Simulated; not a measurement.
Values are calculated unless marked as measured or tabulated.
All-electron atom: Pu9+ in [Hg] 5f2 6p3 (not the ground configuration). Level of theory: non-relativistic Kohn-Sham, PBE, spin-polarised, spherical densities, point nucleus; open shells are filled with parallel spins first (spin-orbit coupling, left out, can overturn this in heavy ions); relativity is left out, which matters for an element this heavy (a radial shooting solver on a logarithmic mesh with Libxc functionals).

X-ray form factor f0, the Fourier transform of the density (f0(0) = 85):

sin(theta)/lambda (1/angstrom)  f0 (electrons)
0.05                                    84.409
0.1                                     82.708
0.15                                    80.093
0.2                                     76.835
0.25                                    73.219
0.3                                     69.492
0.4                                     62.359
0.5                                     56.092
0.6                                     50.702
0.8                                     42.028
1                                       35.541
1.25                                    29.342
1.5                                     24.293
2                                       17.194

Timing: the run behind this took 0.23 s of wall time on one thread (processor not recorded).
